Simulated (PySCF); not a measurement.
**Dipole response of Po⁺ (polonium, charge +1)**

[Xe] 4f14 5d10 6s2 6p3, high-spin 4S determinant. Calculation: PySCF 2.14, in ANO-RCC-VTZP (8s7p5d3f2g, 93 functions); scalar relativity by spin-free X2C-1e. Coupled (time-dependent) response in atomic units; α is the mean over directions. The basis has no added diffuse functions, which lowers α and C₆.

| method | mean α (bohr³) | C₆ (like pair) | S(−4) |
| --- | --- | --- | --- |
| TPSSh | 22.26 | 220.4 | 86.93 |

S(−4) is the Cauchy moment in α(ω) = α(0) + S(−4) ω² + …

α(iu) at TPSSh:

```tsv
u (hartree)	α(iu) (bohr³)
0	22.26
0.0500	22.04
0.100	21.43
0.200	19.37
0.300	16.86
0.500	12.32
0.750	8.516
1.00	6.245
1.50	3.877
2.00	2.705
3.00	1.569
5.00	0.7310
```

A single London oscillator, α(iu) = α/(1 + u²/ω²), gives C₆ = (3/4) ω α². Matching the computed C₆ needs ω = 4 × 220.4 / (3 × 22.26²) = 0.593 hartree.

For an ion, C₆ is the dispersion term alone; charge-induced terms of lower order in 1/R come first.

Spin-orbit coupling, which splits the p, d and f shells strongly at this Z, is absent. Spin-orbit coupling is strong in this species (close to jj coupling), so the high-spin LS determinant is a model state, not a physical level.
